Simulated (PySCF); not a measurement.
# Exercise with solution: refractive index and permittivity of the vapour

Ga2(mu-NMe2)2(H)4 (C4H16Ga2N2), SMILES C[N](C)[GaH2].C[N](C)[GaH2] (of the two monomers; the molecule is their bridged dimer), neutral, multiplicity 1.

Coordinates come from a B3LYP-D3(BJ)/def2-SVP optimisation. The isomer is the one that the SMILES or the coordinates give; other isomers of the formula were not compared.

PySCF with ωB97X/def2-SVP gives a mean static polarisability of 107.3 bohr³ and a dipole moment of 0.46 D. Take an ideal gas at 298.15 K and 0.1 bar, whether or not the substance is that volatile.

Problem. Work out n − 1 in the optical limit and the static ε − 1.

Solution. 
Polarisability volume α' = 107.3 × 0.148185 = 15.90 Å³. Number density N = p/kT = 2.43e-6 Å⁻³.
Dilute limit of Lorentz–Lorenz: n − 1 = 2π N α' = 0.00024.
Orientation term of Debye: μ²/(3kT) = 8.098 Å³ × μ²(D²) = 1.71 Å³.
ε − 1 = 4π N (α' + μ²/3kT) = 0.00054. Orientation of the dipole supplies 10 % of the static response; it can't follow optical fields. Vibrational polarisation and dispersion are left out.
